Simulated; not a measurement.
All-electron atom: Pu+ in [Xe] 4f14 5d10 5f6 6s1 6p6 7s1 6d1 (not the ground configuration). Calculated with a radial shooting solver on a logarithmic mesh with Libxc functionals: Dirac Kohn-Sham, LDA (Slater exchange, Perdew-Wang correlation), spin-unpolarised, spherical densities, finite nucleus; open shells fill j = l - 1/2 first; Fermi nuclear charge, rms radius 5.8948 fm.

Normalised radial functions P(r) = r R(r) (large component), r in bohr:

r           7s1/2    6d5/2
0.002216   0.0391   0.0000
0.0026     0.0418   0.0001
0.003051   0.0442   0.0001
0.00358    0.0462   0.0002
0.004168   0.0475   0.0002
0.004891   0.0480   0.0004
0.00574    0.0473   0.0006
0.006736   0.0449   0.0009
0.007842   0.0410   0.0014
0.009203   0.0346   0.0021
0.0108     0.0256   0.0032
0.01267    0.0139   0.0049
0.01487   -0.0003   0.0073
0.01731   -0.0157   0.0106
0.02032   -0.0329   0.0154
0.02384   -0.0495   0.0220
0.02798   -0.0631   0.0310
0.03283   -0.0709   0.0426
0.03822   -0.0700   0.0563
0.04486   -0.0578   0.0733
0.05264   -0.0333   0.0917
0.06177    0.0021   0.1096
0.07249    0.0426   0.1234
0.08439    0.0775   0.1283
0.09904    0.0989   0.1198
0.1162     0.0936   0.0926
0.1364     0.0562   0.0450
0.16      -0.0076  -0.0196
0.1863    -0.0757  -0.0870
0.2187    -0.1284  -0.1479
0.2566    -0.1346  -0.1785
0.3011    -0.0815  -0.1622
0.3534     0.0183  -0.0935
0.4114     0.1218   0.0102
0.4827     0.1915   0.1340
0.5665     0.1817   0.2359
0.6648     0.0839   0.2802
0.7801    -0.0701   0.2456
0.9082    -0.2137   0.1405
1.066     -0.3019  -0.0256
1.251     -0.2860  -0.2152
1.468     -0.1625  -0.3929
1.709      0.0266  -0.5252
2.005      0.2515  -0.6102
2.353      0.4493  -0.6357
2.761      0.5781  -0.6074
3.24       0.6181  -0.5373
3.772      0.5768  -0.4455
4.427      0.4717  -0.3373
5.195      0.3373  -0.2322
6.097      0.2086  -0.1430
7.154      0.1098  -0.0774
8.329      0.0506  -0.0376
9.774      0.0184  -0.0149
11.47      0.0053  -0.0049

7s1/2: eigenvalue -9.816 eV, 6 radial nodes at r = 0.0148, 0.0613, 0.157, 0.344, 0.728, 1.68 bohr, <r> = 3.63 bohr, 90 % of the charge inside 5.21 bohr. 6d5/2 (empty): eigenvalue -7.849 eV, 3 radial nodes at r = 0.153, 0.406, 1.04 bohr, <r> = 2.95 bohr, 90 % of the charge inside 4.53 bohr.

The calculation behind this needed 0.3 s (wall time) on one thread (processor not recorded).
